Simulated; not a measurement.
Species: Sc, charge 0, doublet.

Wanted: quartet-doublet gap (Sc (quartet) against Sc (doublet), E(quartet) - E(doublet)), in eV. UHF or UKS for unpaired electrons; spin-orbit terms are left out. The -DK rows use spin-free X2C, correlate 3s3p of the metal (1s2s2p frozen) and give its partners the cc-pVXZ-DK valence sets. CBS(X,Y): correlation extrapolated as X^-3, Hartree-Fock from the larger set. A bracket is a step between two methods taken in the basis named. Functionals run without relativity, which enters their misses. The determinant of Sc ([Sc], doublet) is a saddle point of the SCF energy; a lower one exists, which strains HF and MP2. Open-shell metal atoms are single determinants of the lowest configuration found, not pure terms.

CCSD(T)/CBS(cc-pwCVTZ-DK,cc-pwCVQZ-DK) + [CCSDT(Q) - CCSD(T)]/cc-pwCVQZ-DK gives 1.44 eV.

**Question.** What does PBE/def2-TZVPD give here, and how do the other levels compare?

**Answer.** PBE gives 0.49 eV, 0.95 eV below it. Differences of the others: r2SCAN/def2-TZVPD -1.12; B3LYP/def2-TZVPD -0.68; PBE0/def2-TZVPD -0.83; CCSD(T)/CBS(cc-pwCVTZ-DK,cc-pwCVQZ-DK) -0.01 eV. Nearer than PBE: B3LYP/def2-TZVPD, PBE0/def2-TZVPD, CCSD(T)/CBS(cc-pwCVTZ-DK,cc-pwCVQZ-DK).
